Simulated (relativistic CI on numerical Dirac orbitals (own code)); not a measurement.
# Slater and spin-orbit integrals, Cm⁴⁺

Computed by Dirac-Coulomb-Breit CI, separate exchange-only KLI orbitals for each configuration, model QED, valence Slater integrals scaled by 0.85, P86 correlation energy added to each configuration (own radial code, finite nucleus).

Slater integrals F^k, G^k are unscaled and averaged over j, outside the closed core [Rn]; ζ comes from projecting the Hamiltonian with its Breit term on Σ l·s of the shell.

- 5f6: F^2(5f,5f) = 86367, F^4(5f,5f) = 56533, F^6(5f,5f) = 41541, ζ(5f) = 3085.3 cm⁻¹; <r>(5f) = 1.156, <r^2>(5f) = 1.589 (bohr units).
- 5f5.7s: F^2(5f,5f) = 89595, F^4(5f,5f) = 58898, F^6(5f,5f) = 43374, ζ(5f) = 3293.8, G^3(5f,7s) = 5746.3 cm⁻¹; <r>(5f) = 1.12, <r^2>(5f) = 1.484, <r>(7s) = 2.854, <r^2>(7s) = 9.009 (bohr units).
- 5f5.7p: F^2(5f,5f) = 89884, F^4(5f,5f) = 59112, F^6(5f,5f) = 43539, ζ(5f) = 3293.6, F^2(5f,7p) = 15800, G^2(5f,7p) = 4114.1, G^4(5f,7p) = 3808.5, ζ(7p) = 13649 cm⁻¹; <r>(5f) = 1.117, <r^2>(5f) = 1.473, <r>(7p) = 3.436, <r^2>(7p) = 13.07 (bohr units).

Averages of the first 4 configurations, taken without configuration mixing, which lowers the lowest level and can move excited configurations by several eV; other configurations of the list can lie among them:

| Configuration | Parity | States | Average energy above the lowest level (eV) |
| --- | --- | --- | --- |
| 5f6 | even | 3003 | 8.2 |
| 5f5.7s | odd | 4004 | 23.5 |
| 5f5.7p | even | 12012 | 31.3 |
| 5f5.8s | odd | 4004 | 40.2 |

The run behind this took 2.1 s of wall time on one thread (processor not recorded).
